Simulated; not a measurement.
Results of a calculation; reference values are marked as such.
Species: the cadmium ion Cd3+. Configuration: [Ar] 3d10 4s2 4p5.75 4d9 5p0.25 (fractional occupations, a model configuration). Level of theory: scalar-relativistic Kohn-Sham, PBE, spin-polarised, spherical densities, finite nucleus; open shells are filled with parallel spins first (spin-orbit coupling, left out, can overturn this in heavy ions); Fermi nuclear charge, rms radius 4.6087 fm (a radial shooting solver on a logarithmic mesh with Libxc functionals).

Normalised radial functions P(r) = r R(r), r in bohr:

r           4d up
0.001399   0.0000
0.002137   0.0000
0.003292   0.0000
0.005031   0.0002
0.007749   0.0005
0.01184    0.0017
0.01824    0.0055
0.02787    0.0166
0.04293    0.0475
0.0656     0.1199
0.101      0.2618
0.1544     0.4419
0.2378     0.5006
0.3634     0.1854
0.5598    -0.4878
0.8623    -0.9712
1.318     -0.8416
2.03      -0.3969
3.101     -0.0945
4.777     -0.0076
7.3       -0.0001

4d up: eigenvalue -48.062 eV, 1 radial node at r = 0.415 bohr, <r> = 1.18 bohr, 90 % of the charge inside 1.83 bohr.

The calculation behind this took 0.27 s on one thread (processor not recorded).
